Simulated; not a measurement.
Gas-phase electronic energies from the program, PBE0-D4/def2-TZVP geometries. CCSD(T)/CBS adds triple-zeta CCSD(T) − MP2 to the extrapolated MP2 energy (def2 sets, frozen cores). This one scheme is used for every species. DFT in def2-TZVPP. B3LYP here is the variant with VWN-RPA as its local correlation; programs differ in this. HSE06 is defined as in plane-wave codes. Each species was taken in one conformer, which may not be the lowest.

Reaction (formal exchange of groups at a B–Si bond): `F[Si](F)(F)BCl` + CH₃SH → `SCBCl` + `F[SiH](F)F`

```tsv
level	ΔE (kcal/mol)	difference from CCSD(T)/CBS
PBE-D4	-5.8	2.6
PBE0-D4	-6.9	1.5
HSE06-D4	-6.9	1.5
ωB97M-V	-8.7	-0.3
BLYP	-6.1	2.3
r2SCAN	-7.8	0.6
B3LYP	-7.1	1.3
r2SCANh	-8.1	0.3
r2SCAN0	-8.4	0.0
CAM-B3LYP	-7.9	0.5
LC-ωPBE	-7.3	1.1
CCSD(T)/def2-TZVPP	-8.4	0.0
HF/def2-QZVPP	-9.4	-1.0
MP2/def2-QZVPP	-10.3	-1.9
HF/CBS(def2)	-9.4	-1.0
CCSD/CBS(def2)	-8.5	-0.1
CCSD(T)/CBS	-8.4	0
```

Largest T1 diagnostic among the species: 0.013.

From PBE to PBE0 (25 % exact exchange), in def2-TZVPP and without D4, ΔE moves by −1.1 kcal/mol. Leaving LDA and LC-ωPBE aside and taking each functional with its dispersion term where it has one, the values, not all of them listed here, spread over 3.2 kcal/mol, from PBE-QIDH to revPBE-D4. LDA lies −2.0 kcal/mol from PBE without D4.

CCSD(T)/CBS has its own doubt, a few kJ/mol and more with outer-core shells, so smaller differences from it don't rank the levels.

Wall-clock times of runs on species here (5 to 8 atoms): revPBE-D4/def2-TZVPP single point (4 runs), 0.3 to 3.3 s each; LC-wPBE/def2-TZVPP single point (3 runs), 0.4 to 4.2 s each; MP2/def2-QZVPP single point (3 runs), 6.5 to 30 s each; PBE0-D4/def2-TZVP vibrational analysis (4 runs), 7.5 s to 2.8 min each. They ran on 2 to 4 threads of various Arm Neoverse and Intel Xeon processors (where recorded). Some hosts were shared, and the program was a development build.
